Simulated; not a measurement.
Stepwise reaction of `[CH3][Sn]([CH3])([CH3])[Cl]` with hydrogen chloride, as a gas-phase model of exchange steps in deposition or etching. ΔE in kJ/mol.

Isolated molecules relaxed with PBE0-D4/def2-TZVP; ΔE leaves out vibrations. CCSD(T)/CBS adds triple-zeta CCSD(T) − MP2 to the extrapolated MP2 energy (def2 sets, frozen cores). This one scheme is used for every species. DFT in def2-TZVPP. B3LYP here is the variant with VWN-RPA as its local correlation; programs differ in this. def2 core potentials past Kr. For Sn outer-core shells are correlated without core-valence functions, which leaves a few kJ/mol of doubt a bond.

```tsv
step	reaction	PBE-D4	B3LYP-D4	ωB97M-V	CCSD(T)/CBS
1	`[CH3][Sn]([CH3])([CH3])[Cl]` + HCl → `[CH3][Sn]([CH3])([Cl])[Cl]` + CH₄	-121.4	-127.0	-121.5	-117.8
3	`[CH3][Sn]([Cl])([Cl])[Cl]` + HCl → `[Cl][Sn]([Cl])([Cl])[Cl]` + CH₄	-76.6	-81.0	-77.2	-73.8
```

Task: Give the row of step 2, `[CH3][Sn]([CH3])([Cl])[Cl]` + HCl → `[CH3][Sn]([Cl])([Cl])[Cl]` + CH₄. (An estimate is asked.)

Result: Computed: 
```tsv
step	reaction	PBE-D4	B3LYP-D4	ωB97M-V	CCSD(T)/CBS
2	`[CH3][Sn]([CH3])([Cl])[Cl]` + HCl → `[CH3][Sn]([Cl])([Cl])[Cl]` + CH₄	-99.7	-104.5	-99.4	-96.0
```

Task: By hand: ΔE of the 3 steps together at CCSD(T)/CBS.

Result: (-117.8) + (-96.0) + (-73.8) = -287.6 kJ/mol, or -95.9 kJ/mol a step.

In ΔE each step is higher than the one before. All are downhill at CCSD(T)/CBS. PBE-D4 differs from CCSD(T)/CBS by -3.7 to -2.8 kJ/mol a step. Isolated molecules leave out the surface, adducts and barriers. Largest T1 diagnostic: 0.011.

Wall times of runs on species here (2 to 14 atoms): PBE-D4/def2-TZVPP single point (6 runs), 0.25 to 11 s each on 2 to 4 threads, plus one NVIDIA H100 GPU for 2 of the runs; PBE0-D4/def2-TZVP vibrational analysis (5 runs), 1.5 s to 2.9 min each on 2 to 4 threads, plus one NVIDIA H100 GPU for 2 of the runs. They ran on various AMD EPYC, Arm Neoverse and Intel Xeon processors (where recorded). Some hosts and some GPUs were shared with other jobs. The program was a development build.
